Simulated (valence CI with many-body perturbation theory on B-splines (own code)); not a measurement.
## Which ion has this spectrum?

A relativistic CI+MBPT calculation for an atom or ion with 23 electrons gives these levels (cm⁻¹):

```tsv
J	Parity	E	g
5/2	even	0	1.22
5/2	even	1247455	1.31
7/2	even	1356534	1.16
11/2	even	1360808	1.08
3/2	even	1383130	1.11
9/2	even	1427695	1.12
5/2	even	1473928	1.11
7/2	even	1514860	1.05
1/2	even	1530590	1.71
3/2	even	1717698	0.80
```

The energies are calculated, and their last digits are not significant.

(1) Which is it?
A. Ac66+
B. U69+
C. Fr64+
D. Rn63+

## Answers

(1) A. Ac66+, ground level (3d3/2^4 3d5/2) J=5/2.

Time and hardware: the run behind this took 90 s (wall time) on one thread of Intel Xeon Platinum 8488C (Sapphire Rapids). The host was shared, so the time is rough.
